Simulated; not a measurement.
Basis-set series for C2H8N2OW, SMILES `C[O][W]([CH3])(=[NH])=[NH]`. Charge 0, multiplicity 1. W takes the def2 core potential. The structure was optimised at the PBE0-D4/def2-TZVP level. It is one conformer, not always the lowest.

```xyz
14

C    -2.300   -0.768   -0.782
O    -1.013   -0.908   -0.246
W     0.606    0.043   -0.172
C     1.118    0.414    1.857
N     0.462    1.643   -0.875
N     1.967   -0.868   -0.792
H    -2.396   -1.381   -1.683
H    -3.030   -1.116   -0.046
H    -2.516    0.275   -1.033
H     2.056    0.965    1.937
H     1.232   -0.538    2.383
H     0.329    1.002    2.334
H     0.745    2.377   -1.504
H     2.740   -1.139   -1.377
```

| functional | basis | functions | energy (Eh) | HOMO (eV) | LUMO (eV) |
| --- | --- | --- | --- | --- | --- |
| PBE0-D4 | def2-SVP | 142 | -332.41195 | -7.24 | -0.83 |
| PBE0-D4 | def2-TZVPP | 323 | -332.74390 | -7.30 | -0.91 |
| ωB97M-V | def2-SVP | 142 | -332.49723 | -9.51 | 1.18 |
| ωB97M-V | def2-TZVPP | 323 | -332.84291 | -9.58 | 1.15 |

**Question.** Give the rows for def2-QZVPP. (Estimate.)

**Answer.** Computed: 
```
functional       basis  functions  energy (Eh)  HOMO (eV)  LUMO (eV)
   PBE0-D4  def2-QZVPP        606   -332.76030      -7.34      -0.97
   ωB97M-V  def2-QZVPP        606   -332.85866      -9.61       0.98
```

Positive LUMOs are unbound and depend on the basis.

Wall-clock times of runs on this molecule (14 atoms): PBE0-D4/def2-SVP single point, 1.8 s; wB97M-V/def2-SVP single point, 6 s; B97M-V/def2-TZVPP single point, 12 s; wB97M-V/def2-TZVPP single point, 17 s; wB97M-V/def2-QZVPP single point, 28 s; PBE0-D4/def2-TZVP vibrational analysis, 5 min. They ran on 4 threads of AMD EPYC 7R43. The hosts were shared with other jobs. The program was a development build.
